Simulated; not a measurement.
`FC1([SeH])C[SiH2]1` + PH₃ → `P[SeH]` + `FC1C[SiH2]1` at 500 K and 1 bar (ligand exchange at the Se–C bond).

Computed with an electronic-structure code on PBE0-D4/def2-TZVP structures; ΔE is electronic, products minus reactants. CCSD(T)/CBS adds triple-zeta CCSD(T) − MP2 to the extrapolated MP2 energy (def2 sets, frozen cores). This one scheme is used for every species. For Se outer-core shells are correlated without core-valence functions, which leaves a few kJ/mol of doubt a bond. Scalar relativity is left out up to krypton. Each species was taken in one conformer, which may not be the lowest.

```csv
species,CCSD(T)/CBS energy (Eh),H − E (kJ/mol),S (J/(mol·K))
`FC1([SeH])C[SiH2]1`,-2868.62362,203.8,409.8
PH₃,-342.72256,81.5,231.4
`P[SeH]`,-2743.44381,93.6,313.2
`FC1C[SiH2]1`,-467.91941,198.7,346.1
```

H − E and S are ideal-gas, rigid-rotor, harmonic terms from PBE0-D4/def2-TZVP, for one conformer and one mirror image of each species. 1 Eh = 2625.50 kJ/mol, R = 8.31446 J/(mol·K).

**Question.** By hand: ΔE, ΔH, ΔS and ΔG.

**Answer.** ΔE = (-2743.44381) + (-467.91941) − (-2868.62362) − (-342.72256) = -0.01704 Eh = -44.7 kJ/mol. Δ(H − E) = 93.6 + 198.7 − 203.8 − 81.5 = 7.0, so ΔH = -37.7 kJ/mol. ΔS = 313.2 + 346.1 − 409.8 − 231.4 = 18.1 J/(mol·K). ΔG = -37.7 − 500 × (18.1)/1000 = -46.8 kJ/mol.

**Question.** By hand: the equilibrium constant, and the temperature at which ΔG would vanish if ΔH and ΔS stayed fixed.

**Answer.** log₁₀ K = −ΔG/(RT ln 10) = 4.9. ΔH and −TΔS have one sign here, so there is no such temperature.

ΔH outweighs TΔS. A doubt of 5 kJ/mol in ΔE shifts log₁₀ K by 0.5 here. Other conformers and mirror images would add mixing entropy, several J/(mol·K) or more a flexible species. These are equilibria of isolated gas molecules and say nothing of rates. Largest T1 diagnostic: 0.013 (customary marks: 0.02 for closed shells, 0.045 for open ones).

Wall-clock times of runs on species here (4 to 10 atoms): PBE0-D4/def2-TZVP relaxation (4 runs), 2.5 to 37 s each; PBE0-D4/def2-TZVP vibrational analysis (4 runs), 8.5 s to 3.4 min each. They ran on 2 to 4 threads of Arm Neoverse V1 or Intel Xeon Platinum 8259CL (where recorded). Some hosts were shared, so the times are rough. The program was a development build.
